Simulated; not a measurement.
One start relaxed at several levels (unnamed code in def2-TZVP with def2 ECPs; the program runs unrestricted): ReCl3, multiplicity 5.

```xyz
4

Re    -0.0286    -0.0115    -0.0191
Cl     2.5353    -0.0140     0.0297
Cl    -1.2890     2.2541     0.0029
Cl    -1.2177    -2.2287    -0.0135
```
Charge 0, spin multiplicity 5.

Bonds are judged by distance (1.2 times the sum of covalent radii, 1.32 for bridging hydrogen, 1.5 where pieces are held stiffly; atoms across a flat four-ring of two O, N, S or halogen bridges, and doubly bridged s-block atoms, are not joined).

The multiplicity alone is fixed; the levels may sit in different spatial states.

```json
[
 {"level": "r2SCAN", "first stationary point": "minimum", "lowering from it (kcal/mol)": "0.0", "final structure": "same bonds, planar with angles of 94°, 133° and 133°", "point group": "C2v", "Cl–Re bonds (Å)": "2.258 to 2.259", "lowest mode (cm⁻¹)": "49", "rough cost (core-s, shared machine)": "700"},
 {"level": "B3LYP (VWN5)", "first stationary point": "minimum", "lowering from it (kcal/mol)": "0.0", "final structure": "same bonds, planar with angles of 95°, 132° and 133°", "point group": "C2v", "Cl–Re bonds (Å)": "2.272 to 2.274", "lowest mode (cm⁻¹)": "48", "rough cost (core-s, shared machine)": "500"},
 {"level": "PBE0", "first stationary point": "minimum", "lowering from it (kcal/mol)": "0.0", "final structure": "same bonds, planar with angles of 94°, 133° and 133°", "point group": "C2v", "Cl–Re bonds (Å)": "2.250 to 2.253", "lowest mode (cm⁻¹)": "46", "rough cost (core-s, shared machine)": "500"}
]
```

No other multiplicity that converged ends lower. At the end point <S²> = 6.02. Spin–orbit coupling is left out, which matters for heavy atoms.
